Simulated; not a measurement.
Ionisation of the californium ion Cf2+, [Rn] 5f10, to [Rn] 5f9 as the strength of local exchange is varied. Calculated with a radial shooting solver on a logarithmic mesh with Libxc functionals: Dirac Kohn-Sham, Slater X-alpha exchange (alpha = 2/3 is LDA exchange), no correlation, spin-unpolarised, spherical densities, finite nucleus; open shells fill j = l - 1/2 first; Fermi nuclear charge, rms radius 5.84 fm (estimated from 0.836 A^(1/3) + 0.57 fm).

alpha	E(Cf2+) (hartree)	exchange (hartree)	IE (eV)	-e of the level emptied (eV)	<r> of it (bohr)
0.647	-33033.2528	-496.7988	22.460	15.576 (5f7/2)	1.226
0.651	-33036.3244	-499.9194	22.549	15.655 (5f7/2)	1.224
0.667	-33048.6136	-512.4079	22.908	15.973 (5f7/2)	1.219
0.813	-33160.9760	-626.8078	26.329	19.040 (5f7/2)	1.177
1.027	-33326.3965	-795.9273	31.789	24.034 (5f7/2)	1.125

NIST Atomic Spectra Database: 22.4 +/- 0.4 eV (semi-empirical). The central value is not met in this range of alpha. Spin polarisation and multiplet splitting are left out, so open shells lie too high by an amount that depends on their filling.

Beside tabulated values, note that spin-unpolarised runs miss the spin-polarisation part of the exchange energy of open shells.

Time and hardware: 10 timed runs behind this took 0.24 to 0.26 s of wall time each (median 0.25 s), on one thread (processor not recorded).
